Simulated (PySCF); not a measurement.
Ligands exchanged one at a time, Sn OCH3-I. Gas-phase values, no solvent. One relaxed conformer stands for each flexible species; it need not be the lowest. Strings in code marks are SMILES.

Method: PySCF with PBE-D3(BJ)/def2-TZVP // PBE-D3(BJ)/def2-SVP. Excitations are Tamm–Dancoff values on a coarser integration grid. The basis has no diffuse functions, so Rydberg states are missing or too high.

```json
[
 {"species": "0 of 4 OCH3 replaced by I (`C[O][Sn]([O]C)([O]C)[O]C`)", "S1 oscillator strength": "0.000", "HOMO (eV)": "-6.33", "HOMO–LUMO gap (eV)": "3.36", "S1 excitation (TDA) (eV)": "3.46", "T1 excitation (TDA) (eV)": "3.21"},
 {"species": "1 of 4 OCH3 replaced by I (`C[O][Sn]([O]C)([I])[O]C`)", "S1 oscillator strength": "0.004", "HOMO (eV)": "-6.45", "HOMO–LUMO gap (eV)": "2.97", "S1 excitation (TDA) (eV)": "___", "T1 excitation (TDA) (eV)": "2.82"},
 {"species": "2 of 4 OCH3 replaced by I", "S1 oscillator strength": "0.002", "HOMO (eV)": "___", "HOMO–LUMO gap (eV)": "2.66", "S1 excitation (TDA) (eV)": "2.77", "T1 excitation (TDA) (eV)": "2.54"},
 {"species": "3 of 4 OCH3 replaced by I (`[O](C)[Sn]([I])([I])[I]` (C–O–Sn–I torsion 180°))", "S1 oscillator strength": "0.001", "HOMO (eV)": "-6.69", "HOMO–LUMO gap (eV)": "___", "S1 excitation (TDA) (eV)": "2.51", "T1 excitation (TDA) (eV)": "___"},
 {"species": "4 of 4 OCH3 replaced by I (`[I][Sn]([I])([I])[I]`)", "S1 oscillator strength": "___", "HOMO (eV)": "___", "HOMO–LUMO gap (eV)": "2.17", "S1 excitation (TDA) (eV)": "2.30", "T1 excitation (TDA) (eV)": "–"}
]
```

**Question.** Some entries are withheld; supply them.

**Answer.** 
- 1 of 4 OCH3 replaced by I (`C[O][Sn]([O]C)([I])[O]C`), S1 excitation (TDA) (eV): 3.10
- 2 of 4 OCH3 replaced by I, HOMO (eV): -6.55
- 3 of 4 OCH3 replaced by I (`[O](C)[Sn]([I])([I])[I]` (C–O–Sn–I torsion 180°)), HOMO–LUMO gap (eV): 2.41
- 3 of 4 OCH3 replaced by I (`[O](C)[Sn]([I])([I])[I]` (C–O–Sn–I torsion 180°)), T1 excitation (TDA) (eV): 2.29
- 4 of 4 OCH3 replaced by I (`[I][Sn]([I])([I])[I]`), S1 oscillator strength: 0.000
- 4 of 4 OCH3 replaced by I (`[I][Sn]([I])([I])[I]`), HOMO (eV): -6.78
